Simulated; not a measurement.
The structure below was handed to an optimiser as a first guess. [Zn(OH)]+ (intended: SMILES [OH][Zn+]), every atom displaced at random, sigma 0.10 A.

```xyz
3

Zn    -0.9356    -0.7525    -0.7234
O      0.4407    -0.1893     0.2969
H      0.4949     0.9418     0.4265
```
Charge +1, spin multiplicity 1.

Calculation: frozen-core CCSD(T)/def2-TZVP, restricted.

After 6 energy evaluations the energy has fallen by 0.49 eV and the intended bonds are there. The end point (Cs): minimum.

Final geometry:
Bonds (Å): Zn1–O2 1.761, O2–H3 0.973; angles (°): Zn1–O2–H3 114.7.

Frozen core orbitals: 6, fewer than the noble-gas cores hold. Bonds are judged by distance (1.2 times the sum of covalent radii, 1.32 for bridging hydrogen, 1.5 where pieces are held stiffly; atoms across a flat four-ring of two O, N, S or halogen bridges, and doubly bridged s-block atoms, are not joined).
